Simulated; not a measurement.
The numbers below are computed, except where a source is named.
Valence configurations of the neptunium ion Np3+ (all share [Rn]). Level of theory: Dirac Kohn-Sham, BLYP, spin-unpolarised, spherical densities, finite nucleus; open shells fill j = l - 1/2 first; Fermi nuclear charge, rms radius 5.7436 fm (a radial shooting solver on a logarithmic mesh with Libxc functionals). Energies are relative to 5f4; eigenvalues in eV.

valence      E (eV)  e(5f5/2)  e(6d3/2)  e(7p1/2)  e(7s1/2)
5f4           0.000   -26.992         -         -         -
5f3.5 7p0.5   5.128   -30.138         -   -18.764         -
5f3 6d1       5.166   -30.624   -24.308         -         -
5f3 7s1       6.512   -32.586         -         -   -24.083
5f3 7p1      11.403   -33.405         -   -19.652         -
5f2 6d2      12.702   -34.473   -25.683         -         -

NIST lists [Rn] 5f4 as the ground configuration; this level of theory agrees among the configurations tried. The energies are those of spherical spin-averaged densities, not of single terms.

Run times: 6 timed runs behind this took 0.21 to 0.23 s of wall time each (median 0.22 s), on one thread (processor not recorded).
